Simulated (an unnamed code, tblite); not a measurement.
Forces on `CCC(CC(F)(F)C(C)(F)F)S(C)(=O)=O` at its r2SCAN-D4/def2-SVP geometry. Charge 0, multiplicity 1.

The xTB rows come from tblite.

GFN2-xTB (tblite), largest force 1.83 eV/Å:

```xyz
29
positions Å, forces eV/Å
C     0.211    2.845    1.328    0.029    0.187    0.472
C    -0.077    2.490   -0.127    0.092    0.018   -0.306
C    -0.225    0.980   -0.353   -0.099   -0.041    0.308
C     1.121    0.266   -0.230    0.193    0.606   -0.096
C     1.162   -1.217    0.058   -0.065   -0.166   -0.225
F     2.459   -1.552    0.327   -0.085   -0.101   -0.201
F     0.791   -1.961   -1.027    0.274    0.005    0.199
C     0.314   -1.714    1.249   -0.225    0.252    0.031
C     0.647   -3.097    1.726    0.114   -0.584    0.156
F     0.458   -0.807    2.260   -0.262   -0.089   -0.084
F    -1.003   -1.662    0.863    0.183    0.105    0.264
S    -0.952    0.751   -2.047    0.408    0.920   -0.707
C    -1.922   -0.757   -1.985   -0.417   -0.467   -0.151
O     0.162    0.551   -2.988   -1.442    0.528    0.993
O    -1.918    1.842   -2.257    1.361   -1.195    0.001
H    -0.585    2.471    1.992    0.304    0.130   -0.324
H     1.165    2.431    1.690   -0.380    0.146   -0.215
H     0.264    3.938    1.451   -0.043   -0.422   -0.101
H     0.720    2.874   -0.789   -0.222   -0.177    0.290
H    -1.009    2.975   -0.453    0.210   -0.207    0.129
H    -0.981    0.581    0.343    0.267    0.153   -0.288
H     1.698    0.420   -1.158   -0.253   -0.013    0.128
H     1.683    0.730    0.594   -0.058   -0.069   -0.167
H    -0.064   -3.372    2.518    0.262    0.047   -0.237
H     1.670   -3.121    2.119   -0.317    0.018   -0.102
H     0.560   -3.804    0.891    0.015    0.224    0.273
H    -1.280   -1.613   -1.756   -0.359    0.380   -0.177
H    -2.722   -0.632   -1.243    0.391   -0.061   -0.348
H    -2.346   -0.838   -2.996    0.122   -0.125    0.483
```

PBE-D4/def2-SVP (unnamed code), largest force 0.76 eV/Å:

```
C -0.040 -0.003 -0.140
C 0.024 -0.108 0.120
C 0.150 0.074 0.005
C -0.170 0.000 0.005
C 0.006 0.067 0.012
F 0.402 -0.072 0.068
F -0.097 -0.217 -0.349
C 0.013 -0.006 0.012
C -0.011 0.002 0.000
F 0.051 0.227 0.328
F -0.389 -0.015 -0.068
S -0.022 -0.202 0.330
C -0.031 -0.057 0.020
O 0.568 -0.102 -0.481
O -0.497 0.562 -0.099
H -0.165 -0.079 0.159
H 0.216 -0.101 0.085
H 0.017 0.246 0.044
H 0.147 0.083 -0.129
H -0.208 0.100 -0.095
H -0.128 -0.078 0.115
H 0.100 0.045 -0.193
H 0.114 0.107 0.168
H -0.150 -0.081 0.181
H 0.236 -0.027 0.085
H -0.010 -0.174 -0.173
H 0.139 -0.186 0.055
H -0.174 0.011 0.152
H -0.091 -0.016 -0.218
```

r2SCAN-D4/def2-SVP (unnamed code), largest force 0.02 eV/Å:

```
C 0.001 -0.003 0.000
C -0.001 0.002 -0.002
C 0.000 -0.003 0.000
C 0.005 0.000 0.002
C 0.001 0.001 0.001
F -0.003 0.001 0.000
F 0.001 0.001 0.002
C 0.001 -0.001 0.002
C -0.001 0.002 -0.001
F -0.001 -0.002 -0.003
F 0.003 0.000 0.000
S -0.003 0.005 -0.010
C 0.003 0.001 0.008
O -0.016 0.005 0.011
O 0.013 -0.012 -0.001
H 0.000 0.000 0.000
H 0.000 0.000 -0.001
H 0.000 -0.001 -0.001
H 0.000 0.000 0.000
H 0.000 -0.001 -0.001
H 0.000 -0.001 0.000
H -0.001 0.000 0.002
H -0.002 -0.002 -0.001
H 0.000 -0.001 -0.001
H -0.001 0.000 -0.001
H 0.000 0.001 0.001
H -0.006 0.007 -0.002
H 0.006 -0.002 -0.007
H 0.002 0.001 0.004
```

Wall times with 29 atoms in the input: PBE-D4/def2-SVP single point in the unnamed code, 9 s on 4 threads; r2SCAN-D4/def2-SVP single point in the unnamed code, 18 s on 4 threads. They ran on Arm Neoverse V2. The times give a sense of scale, and aren't a controlled comparison. The hosts were shared, and the unnamed code was a development build.
